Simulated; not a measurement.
`[CH3][SnH2][N]=C=O` + `[OH][GeH2][OH]` → `C[O][GeH2][OH]` + `O=C=[N][SnH3]`  (substitution at a C–Sn bond)

Isolated molecules relaxed with PBE0-D4/def2-TZVP; ΔE leaves out vibrations. CBS: MP2 limit from def2 TZ/QZ plus the TZ coupled-cluster correction, frozen cores. DFT in def2-TZVPP. Elements past krypton have def2 core potentials. For Ge, Sn outer-core shells are correlated without core-valence functions, which leaves a few kJ/mol of doubt a bond. Scalar relativity is left out up to krypton. One conformer a species, not always the lowest.

```json
{"level": "LDA (SPW92)", "ΔE (kJ/mol)": "82.9", "difference from CCSD(T)/CBS": "-15.1"}
{"level": "B97M-V", "ΔE (kJ/mol)": "80.1", "difference from CCSD(T)/CBS": "-17.9"}
{"level": "r2SCAN0-D4", "ΔE (kJ/mol)": "89.0", "difference from CCSD(T)/CBS": "-9.0"}
{"level": "r2SCAN0", "ΔE (kJ/mol)": "89.0", "difference from CCSD(T)/CBS": "-9.0"}
{"level": "BHLYP", "ΔE (kJ/mol)": "82.1", "difference from CCSD(T)/CBS": "-15.9"}
{"level": "RPA@PBE/def2-TZVPP", "ΔE (kJ/mol)": "84.0", "difference from CCSD(T)/CBS": "-14.0"}
{"level": "CCSD(T)/def2-TZVPP", "ΔE (kJ/mol)": "91.4", "difference from CCSD(T)/CBS": "-6.6"}
{"level": "HF/def2-QZVPP", "ΔE (kJ/mol)": "75.0", "difference from CCSD(T)/CBS": "-23.0"}
{"level": "MP2/def2-QZVPP", "ΔE (kJ/mol)": "105.2", "difference from CCSD(T)/CBS": "7.2"}
{"level": "HF/CBS(def2)", "ΔE (kJ/mol)": "75.1", "difference from CCSD(T)/CBS": "-22.9"}
{"level": "CCSD(T)/CBS", "ΔE (kJ/mol)": "98.0", "difference from CCSD(T)/CBS": "0"}
```

Largest T1 diagnostic among the species: 0.016.

At CCSD(T), def2-SVP lies −30.4 kJ/mol from the extrapolated value and def2-TZVPP −6.6 kJ/mol. In def2-TZVPP, CCSD(T) changes the Hartree–Fock value by +16.7 kJ/mol (the triples alone add +1.7 kJ/mol) and MP2 changes it by +26.6 kJ/mol. Leaving LDA and LC-ωPBE aside and taking each functional with its dispersion term where it has one, the values, not all of them listed here, spread over 12.4 kJ/mol, from B97M-V to PBE-QIDH. LDA lies −5.0 kJ/mol from PBE without D4.

CCSD(T)/CBS has its own doubt, a few kJ/mol and more with outer-core shells, so smaller differences from it don't rank the levels.

Wall-clock times of runs on species here (7 to 10 atoms): PBE0-D4/def2-TZVPP single point (4 runs), 0.8 to 4 s each on 2 to 4 threads; CCSD(T)/def2-SVP single point (4 runs), 1.2 to 11 s each on 2 to 4 threads; MP2/def2-QZVPP single point (4 runs), 3.3 to 14 s each on 2 to 4 threads, plus one NVIDIA H100 GPU for one of the runs; PBE0-D4/def2-TZVP vibrational analysis (4 runs), 27 to 73 s each on 2 to 4 threads, plus one NVIDIA H100 GPU for one of the runs. They ran on AMD EPYC 7R13 or Arm Neoverse V2 (where recorded). Some hosts and some GPUs were shared, and the program was a development build.
